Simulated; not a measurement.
Isomers of C₂H₂F₂Si, relaxed with PBE0-D4/def2-TZVP; electronic energies, one conformer each and not always the lowest. Functionals use def2-TZVPP; CBS adds triple-zeta CCSD(T) − MP2 to the MP2 limit of def2-TZVPP and def2-QZVPP.

Order them by energy at frozen-core CCSD(T)/CBS, lowest first. (Estimate.)
A. `C#C[SiH](F)F`
B. `F[Si]1(F)C=C1`
C. `FC1=C(F)[SiH2]1`

A (0.0 kJ/mol), B (48.3 kJ/mol), C (512.5 kJ/mol).

How do PBE-D4, B2PLYP, B3LYP-D4, PBE0-D4 place them (kJ/mol, against `C#C[SiH](F)F`)? (Estimate.)

Computed: 
```json
{"isomer": "`F[Si]1(F)C=C1`", "PBE-D4": "23.6", "B2PLYP": "53.2", "B3LYP-D4": "47.2", "PBE0-D4": "19.6"}
{"isomer": "`FC1=C(F)[SiH2]1`", "PBE-D4": "426.0", "B2PLYP": "503.5", "B3LYP-D4": "483.2", "PBE0-D4": "444.2"}
```

B3LYP here is the variant with VWN-RPA as its local correlation; programs differ in this.

Wall times of runs on species here: PBE0-D4/def2-TZVP vibrational analysis (3 runs), 66 s to 6.1 min each. They ran on 2 threads of AMD EPYC or Arm Neoverse V2 (where recorded). Some shared hosts; development build.
